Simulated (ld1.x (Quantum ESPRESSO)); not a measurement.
PBE TM dataset for bismuth (Bi), scalar-relativistic all-electron reference.

ld1.x (Quantum ESPRESSO) 7.5 was run on this input:

```
&input
   title='Bi', zed=83., rel=1, dft='PBE', iswitch=3,
   config='[Xe] 4f14 5d10 6s2 6p3 6d-2',
   nld=3, rlderiv=2.75, eminld=-3.0, emaxld=5.0, deld=0.02
 /
 &inputp
   pseudotype=2, tm=.true., lloc=2,
   nlcc=.true., new_core_ps=.true.,
   file_pseudopw='Bi.UPF', file_wfcaegen='ae.wfc', file_wfcncgen='nc.wfc', file_beta='beta', file_chi='chi'
 /
3
6S  1  0   2.00   0.00  1.80  1.80  0.0
6P  2  1   3.00   0.00  2.55  2.55  0.0
6D  3  2  -2.00   0.35  2.05  2.05  0.0
 &test
   configts(1)='6s2 6p3'
 /
```

Command:

```bash
ld1.x < Bi.in > Bi.out
```

Resulting log (shortened: banner, matrices, multipoles, cross overlaps and the repeated all-electron block are left out):

```
Program LD1 v.7.5
     --------------------------- All-electron run ----------------------------

     Bi
     scalar relativistic calculation

     atomic number is 83.00
     dft =PBE   lsd =0 sic =0 latt =0  beta=0.20 tr2=1.0E-14
     Exchange-correlation= PBE
                           (   1   4   3   4   0   0   0)
     mesh =1283 r(mesh) = 100.09897 a.u. xmin = -7.00 dx = 0.01250
     1 Ry =  13.60569312 eV, c = 137.03599908

     n l     nl                  e(Ry)          e(Ha)          e(eV)
     1 0     1S 1( 2.00)     -6665.5073     -3332.7537    -90688.8472
     2 0     2S 1( 2.00)     -1197.5885      -598.7943    -16294.0217
     2 1     2P 1( 6.00)     -1024.1629      -512.0815    -13934.4465
     3 0     3S 1( 2.00)      -289.0843      -144.5421     -3933.1922
     3 1     3P 1( 6.00)      -239.5522      -119.7761     -3259.2741
     4 0     4S 1( 2.00)       -66.3549       -33.1775      -902.8047
     4 1     4P 1( 6.00)       -50.1307       -25.0653      -682.0624
     3 2     3D 1(10.00)      -189.8837       -94.9419     -2583.5000
     5 0     5S 1( 2.00)       -11.5973        -5.7987      -157.7897
     5 1     5P 1( 6.00)        -7.0454        -3.5227       -95.8579
     4 2     4D 1(10.00)       -31.6089       -15.8044      -430.0605
     4 3     4F 1(14.00)       -11.2154        -5.6077      -152.5933
     5 2     5D 1(10.00)        -1.9905        -0.9953       -27.0822
     6 0     6S 1( 2.00)        -1.0640        -0.5320       -14.4766
     6 1     6P 1( 3.00)        -0.3359        -0.1680        -4.5707

     final scf error:  3.7E-15 reached in  29 iterations

     Etot =  -43061.551493 Ry,  -21530.775746 Ha, -585882.255012 eV

     Ekin =   48864.622193 Ry,   24432.311096 Ha,  664837.054127 eV
     Encl = -107661.855134 Ry,  -53830.927567 Ha,-1464814.162009 eV
     Eh   =   16524.784288 Ry,    8262.392144 Ha,  224831.143949 eV
     Exc  =    -789.102840 Ry,    -394.551420 Ha,  -10736.291080 eV

     normalization and overlap integrals

     s(1S/1S) =  1.000000  <r> =   0.0158  <r2> =    0.0003  r(max) =   0.0096
     s(2S/2S) =  1.000000  <r> =   0.0665  <r2> =    0.0052  r(max) =   0.0561
     s(2P/2P) =  1.000000  <r> =   0.0605  <r2> =    0.0045  r(max) =   0.0471
     s(3S/3S) =  1.000000  <r> =   0.1716  <r2> =    0.0337  r(max) =   0.1582
     s(3P/3P) =  1.000000  <r> =   0.1737  <r2> =    0.0350  r(max) =   0.1582
     s(4S/4S) =  1.000000  <r> =   0.3770  <r2> =    0.1603  r(max) =   0.3565
     s(4P/4P) =  1.000000  <r> =   0.4026  <r2> =    0.1841  r(max) =   0.3748
     s(3D/3D) =  1.000000  <r> =   0.1575  <r2> =    0.0290  r(max) =   0.1295
     s(5S/5S) =  1.000000  <r> =   0.8309  <r2> =    0.7730  r(max) =   0.7739
     s(5P/5P) =  1.000000  <r> =   0.9481  <r2> =    1.0130  r(max) =   0.8553
     s(4D/4D) =  1.000000  <r> =   0.4225  <r2> =    0.2059  r(max) =   0.3795
     s(4F/4F) =  1.000000  <r> =   0.4410  <r2> =    0.2322  r(max) =   0.3434
     s(5D/5D) =  1.000000  <r> =   1.2346  <r2> =    1.7660  r(max) =   1.0316
     s(6S/6S) =  1.000000  <r> =   2.1725  <r2> =    5.3476  r(max) =   1.8798
     s(6P/6P) =  1.000000  <r> =   3.0603  <r2> =   10.8777  r(max) =   2.4441

     ------------------------ End of All-electron run ------------------------

     --------------------- Generating NC pseudopotential ---------------------

      Generating local pot.: lloc=2, matching radius rcloc =   2.0500

      Computing core charge for nlcc:

       r > 1.77 : true rho core
      Core charge pseudized with two Bessel functions
      Integrated core pseudo-charge :  16.57

      Wfc   6S  rcut= 1.788  Using Troullier-Martins method

      Wfc   6P  rcut= 2.537  Using Troullier-Martins method

     ------------------- End of pseudopotential generation -------------------

     Computing logarithmic derivative in   2.75228
     Computing logarithmic derivative in   2.75228
     Computing the partial wave expansion
     R is outside the sphere for l=    0 j= 0.00
     R is outside the sphere for l=    1 j= 0.00
       no projector for channel:   2

     ---------------------- Testing the pseudopotential ----------------------

     Bi
     scalar relativistic calculation

     atomic number is 83.00   valence charge is  5.00
     dft =PBE   lsd =0 sic =0 latt =0  beta=0.20 tr2=1.0E-14
     mesh =1283 r(mesh) = 100.09897 xmin = -7.00 dx = 0.01250

     n l     nl             e AE (Ry)        e PS (Ry)    De AE-PS (Ry)
     1 0     6S   1( 2.00)       -1.06401       -1.06402        0.00001
     2 1     6P   1( 3.00)       -0.33594       -0.33594        0.00000

     eps = 3.8E-17  iter =  4

     Etot =  -43061.551493 Ry,  -21530.775746 Ha, -585882.255012 eV
     Etotps =   -37.887887 Ry,     -18.943943 Ha,    -515.490958 eV

     Ekin =       3.139913 Ry,       1.569957 Ha,      42.720694 eV
     Encl =      -4.420052 Ry,      -2.210026 Ha,     -60.137869 eV
     Ehrt =       8.370972 Ry,       4.185486 Ha,     113.892872 eV
     Ecxc =     -30.377055 Ry,     -15.188527 Ha,    -413.300883 eV
     (Ecc =     -26.831359 Ry,     -13.415679 Ha,    -365.059232 eV)
     Epseu=     -14.601665 Ry,      -7.300832 Ha,    -198.665771 eV

     ---------------------- End of pseudopotential test ----------------------
```

Note: ghost states, extra bound levels that the all-electron valence spectrum of the same l lacks: s at -544.4 eV, p at -270.5 eV. A true bound ghost makes a file unfit for plane-wave use.

Generation and configuration tests took about 2.4 s on one core of a shared server CPU.

Transferability test of the new file with ld1.x, input:

```
&input
   title='Bi', zed=83., rel=1, dft='PBE', iswitch=2,
   config='[Xe] 4f14 5d10 6s2 6p3 6d-2'
 /
 &test
   file_pseudo='Bi.UPF', nconf=8,
   configts(1)='6s2 6p3',
   configts(2)='6s2 6p2',
   configts(3)='6s2 6p1',
   configts(4)='6s2 6p0',
   configts(5)='6s2 6p3.3',
   configts(6)='6s1 6p0',
   configts(7)='6s2 6p2.5',
   configts(8)='6s1 6p3'
 /
```

```bash
ld1.x < Bi.test.in > Bi.test.out
```

Pseudopotential blocks of its output, shortened (energy terms left out; the distinct warnings before each block abridged to one line each):

```
     ---------------------- Testing the pseudopotential ----------------------

     n l     nl             e AE (Ry)        e PS (Ry)    De AE-PS (Ry)
     1 0     6S   1( 2.00)       -1.06401       -1.06402        0.00001
     2 1     6P   1( 3.00)       -0.33594       -0.33594        0.00000

     eps = 3.2E-16  iter =  4

     Etot =  -43061.551493 Ry,  -21530.775746 Ha, -585882.255013 eV
     Etotps =   -37.887887 Ry,     -18.943943 Ha,    -515.490958 eV

     ---------------------- End of pseudopotential test ----------------------

          ---------------------- Testing the pseudopotential ----------------------

     n l     nl             e AE (Ry)        e PS (Ry)    De AE-PS (Ry)
     1 0     6S   1( 2.00)       -1.62502       -1.62879        0.00376
     2 1     6P   1( 2.00)       -0.84073       -0.84277        0.00204

     eps = 7.0E-17  iter =  7

     Etot =  -43060.969920 Ry,  -21530.484960 Ha, -585874.342311 eV
     Etotps =   -37.305277 Ry,     -18.652638 Ha,    -507.564145 eV
     dEtot_ae =       0.581573 Ry
     dEtot_ps =       0.582610 Ry,   Delta E=      -0.001037 Ry

     ---------------------- End of pseudopotential test ----------------------

          ---------------------- Testing the pseudopotential ----------------------

     n l     nl             e AE (Ry)        e PS (Ry)    De AE-PS (Ry)
     1 0     6S   1( 2.00)       -2.25679       -2.26950        0.01271  !
     2 1     6P   1( 1.00)       -1.41074       -1.41877        0.00802  !

     eps = 3.1E-15  iter =  8

     Etot =  -43059.849300 Ry,  -21529.924650 Ha, -585859.095501 eV
     Etotps =   -36.179482 Ry,     -18.089741 Ha,    -492.246936 eV
     dEtot_ae =       1.702193 Ry
     dEtot_ps =       1.708404 Ry,   Delta E=      -0.006211 Ry

     ---------------------- End of pseudopotential test ----------------------

          ---------------------- Testing the pseudopotential ----------------------

     n l     nl             e AE (Ry)        e PS (Ry)    De AE-PS (Ry)
     1 0     6S   1( 2.00)       -2.93979       -2.96771        0.02792  !
     2 1     6P   1( 0.00)       -2.02934       -2.04861        0.01927  !

     eps = 5.4E-17  iter =  7

     Etot =  -43058.133641 Ry,  -21529.066820 Ha, -585835.752762 eV
     Etotps =   -34.449813 Ry,     -17.224907 Ha,    -468.713588 eV
     dEtot_ae =       3.417852 Ry
     dEtot_ps =       3.438073 Ry,   Delta E=      -0.020221 Ry

     ---------------------- End of pseudopotential test ----------------------

          ---------------------- Testing the pseudopotential ----------------------

     n l     nl             e AE (Ry)        e PS (Ry)    De AE-PS (Ry)
     1 0     6S   1( 2.00)       -0.91510       -0.91473       -0.00037
     2 1     6P   1( 3.30)       -0.20185       -0.20172       -0.00012

     eps = 1.4E-16  iter =  7

     Etot =  -43061.631878 Ry,  -21530.815939 Ha, -585883.348711 eV
     Etotps =   -37.968289 Ry,     -18.984144 Ha,    -516.584884 eV
     dEtot_ae =      -0.080385 Ry
     dEtot_ps =      -0.080402 Ry,   Delta E=       0.000017 Ry

     ---------------------- End of pseudopotential test ----------------------

          BEWARE! Errors in PS-KS equations
     Warning: n=1, l=0 expected 0 nodes, found 1
     ---------------------- Testing the pseudopotential ----------------------

     n l     nl             e AE (Ry)        e PS (Ry)    De AE-PS (Ry)
     1 0     6S   1( 1.00)       -3.74284       -3.96859        0.22575  !
     2 1     6P   1( 0.00)       -2.75312       -2.80020        0.04708  !

     eps = 2.7E-16  iter =108

     Etot =  -43054.796417 Ry,  -21527.398209 Ha, -585790.347524 eV
     Etotps =   -31.226337 Ry,     -15.613168 Ha,    -424.855955 eV
     dEtot_ae =       6.755076 Ry
     dEtot_ps =       6.661550 Ry,   Delta E=       0.093526 Ry

     ---------------------- End of pseudopotential test ----------------------

          ---------------------- Testing the pseudopotential ----------------------

     n l     nl             e AE (Ry)        e PS (Ry)    De AE-PS (Ry)
     1 0     6S   1( 2.00)       -1.33379       -1.33513        0.00134
     2 1     6P   1( 2.50)       -0.57861       -0.57925        0.00064

     eps = 2.9E-17  iter =  7

     Etot =  -43061.323869 Ry,  -21530.661935 Ha, -585879.158035 eV
     Etotps =   -37.660018 Ry,     -18.830009 Ha,    -512.390651 eV
     dEtot_ae =       0.227624 Ry
     dEtot_ps =       0.227868 Ry,   Delta E=      -0.000245 Ry

     ---------------------- End of pseudopotential test ----------------------

          ---------------------- Testing the pseudopotential ----------------------

     n l     nl             e AE (Ry)        e PS (Ry)    De AE-PS (Ry)
     1 0     6S   1( 1.00)       -1.70451       -1.71576        0.01125  !
     2 1     6P   1( 3.00)       -0.89849       -0.90291        0.00442

     eps = 5.0E-16  iter =  7

     Etot =  -43060.174780 Ry,  -21530.087390 Ha, -585863.523873 eV
     Etotps =   -36.505724 Ry,     -18.252862 Ha,    -496.685679 eV
     dEtot_ae =       1.376713 Ry
     dEtot_ps =       1.382162 Ry,   Delta E=      -0.005449 Ry

     ---------------------- End of pseudopotential test ----------------------
```
